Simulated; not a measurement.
The numbers below are computed, except where a source is named.
Ds I, configuration [Rn] 5f14 6d9 7s1 (a chosen configuration; the ground configuration is not known). Level of theory: scalar-relativistic Kohn-Sham, LDA (Slater exchange, Perdew-Zunger correlation), spin-polarised, spherical densities, finite nucleus; open shells are filled with parallel spins first (spin-orbit coupling, left out, can overturn this in heavy ions); Fermi nuclear charge, rms radius 6.05 fm (estimated from 0.836 A^(1/3) + 0.57 fm) (a radial shooting solver on a logarithmic mesh with Libxc functionals).

Normalised radial functions P(r) = r R(r), r in bohr:

r	6p down
0.001873	0.0141
0.002198	0.0179
0.002559	0.0224
0.003003	0.0283
0.003496	0.0352
0.004102	0.0442
0.004776	0.0545
0.005604	0.0676
0.006524	0.0823
0.007656	0.1003
0.008985	0.1208
0.01046	0.1422
0.01227	0.1659
0.01429	0.1881
0.01677	0.2086
0.01952	0.2224
0.02291	0.2264
0.02667	0.2157
0.0313	0.1841
0.03673	0.1279
0.04276	0.0512
0.05018	-0.0493
0.05841	-0.1519
0.06855	-0.2470
0.0798	-0.3002
0.09365	-0.2905
0.109	-0.2036
0.1279	-0.0360
0.1501	0.1714
0.1748	0.3427
0.2051	0.4192
0.2388	0.3416
0.2802	0.1021
0.3262	-0.2077
0.3828	-0.4925
0.4457	-0.5988
0.523	-0.4631
0.6137	-0.1000
0.7145	0.3459
0.8384	0.7719
0.9761	1.0249
1.145	1.0854
1.333	0.9738
1.565	0.7527
1.822	0.5199
2.138	0.3095
2.509	0.1608
2.921	0.0754
3.427	0.0290
3.99	0.0099
4.682	0.0026
5.451	0.0006
6.397	0.0001
7.447	0.0000
8.739	0.0000

6p down: eigenvalue -52.744 eV, 4 radial nodes at r = 0.0465, 0.132, 0.295, 0.636 bohr, <r> = 1.23 bohr, 90 % of the charge inside 1.76 bohr.

Run time: the calculation behind this took 0.35 s of wall time on one thread (processor not recorded).
